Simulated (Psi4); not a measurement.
HOSi, charge +1, singlet, at a GFN2-xTB geometry (a state made from the parent by changing its charge); CCSD(T)/cc-pVDZ in Psi4.

Here is a job for Psi4.
```
memory 2 GB

molecule {
1 1
O    -0.00000000   -0.00000000   -1.02917939
Si    0.00000000    0.00000000    0.45228432
H     0.00000000    0.00000000    1.90145462
}

set {
  basis cc-pvdz
  freeze_core true
  mp2_type conv
  scf_type pk
  puream true
  d_convergence 1e-8
}

energy('ccsd(t)')
print_variables()
```

It wrote (shortened):

```
   => Loading Basis Set <=

    Name: CC-PVDZ
    Role: ORBITAL
    Keyword: BASIS

         ---------------------------------------------------------
                                   SCF
               by Justin Turney, Rob Parrish, Andy Simmonett
                          and Daniel G. A. Smith
                              RHF Reference
         ---------------------------------------------------------

  ==> Geometry <==

    Molecular point group: c2v
    Full point group: C_inf_v

    Geometry (in Angstrom), charge = 1, multiplicity = 1:

       Center              X                  Y                   Z               Mass
    ------------   -----------------  -----------------  -----------------  -----------------
         O            0.000000000000     0.000000000000    -0.987120880576    15.994914619570
         SI           0.000000000000     0.000000000000     0.494342829424    27.976926534650
         H            0.000000000000     0.000000000000     1.943513129424     1.007825032230

  Running in c2v symmetry.

  Rotational constants: A = ************  B =      0.64270  C =      0.64270 [cm^-1]
  Rotational constants: A = ************  B =  19267.78350  C =  19267.78350 [MHz]
  Nuclear repulsion =   46.563039361983513

  Charge       = 1
  Multiplicity = 1
  Electrons    = 22
  Nalpha       = 11
  Nbeta        = 11

  ==> Algorithm <==

  SCF Algorithm Type is PK.
  DIIS enabled.
  MOM disabled.
  Fractional occupation disabled.
  Guess Type is SAD.
  Energy threshold   = 1.00e-08
  Density threshold  = 1.00e-08
  Integral threshold = 1.00e-12

  ==> Primary Basis <==

  Basis Set: CC-PVDZ
    Blend: CC-PVDZ
    Number of shells: 17
    Number of basis functions: 37
    Number of Cartesian functions: 39
    Spherical Harmonics?: true
    Max angular momentum: 2

  ==> Integral Setup <==

  Using in-core PK algorithm.
   Calculation information:
      Number of atoms:                   3
      Number of AO shells:              17
      Number of primitives:             77
      Number of atomic orbitals:        39
      Number of basis functions:        37

      Integral cutoff                 1.00e-12
      Number of threads:                 1

  Performing in-core PK
  Using 494912 doubles for integral storage.
  We computed 11779 shell quartets total.
  Whereas there are 11781 unique shell quartets.

  ==> DiskJK: Disk-Based J/K Matrices <==

    J tasked:                  Yes
    K tasked:                  Yes
[...]
  @RHF Final Energy:  -363.99759041045593
    Total Energy =                       -363.9975904104559277
[...]
              1   4         0.0074387651

    Largest TIjAb Amplitudes:
      3   3  14  14        -0.0688619151
      4   4  20  20        -0.0688619151
      2   2   0   0        -0.0522680946
      1   1   0   0        -0.0495513052
      3   4  14  20        -0.0457546276
      4   3  20  14        -0.0457546276
      1   1  14  14        -0.0369682748
      1   1  20  20        -0.0369682748
      3   3  14  16        -0.0331888265
      3   3  16  14        -0.0331888265

    SCF energy       (wfn)                    = -363.997590410455928
    Reference energy (file100)                = -363.997590410455700

    Opposite-spin MP2 correlation energy      =   -0.209674271768947
    Same-spin MP2 correlation energy          =   -0.072260174371831
    Singles MP2 correlation energy            =   -0.000000000000000
    MP2 correlation energy                    =   -0.281934446140778
      * MP2 total energy                      = -364.279524856596481

    Opposite-spin CCSD correlation energy     =   -0.226724979531024
    Same-spin CCSD correlation energy         =   -0.057557488500089
    Singles CCSD correlation energy           =    0.000000000000000
    CCSD correlation energy                   =   -0.284282468031114
      * CCSD total energy                     = -364.281872878486809

            **************************
            *                        *
            *        CCTRIPLES       *
            *                        *
            **************************

    Wave function   =    CCSD_T
    Reference wfn   =      RHF

    Nuclear Rep. energy (wfn)                =   46.563039361983513
    SCF energy          (wfn)                = -363.997590410455928
    Reference energy    (file100)            = -363.997590410455700
    CCSD energy         (file100)            =   -0.284282468031114
    Total CCSD energy   (file100)            = -364.281872878486809

    Number of ijk index combinations:               35
    Approx. words needed per explicit thread:            6912
    Number of threads for explicit ijk threading:    1

    MKL num_threads set to 1 for explicit threading.

    (T) energy                                =   -0.012751815176972
      * CCSD(T) total energy                  = -364.294624693663764

  Variable Map:
  ----------------------------------------------------------------------------
[...]
  Array Variable Map:
  ----------------------------------------------------------------------------
[...]
[...]
```
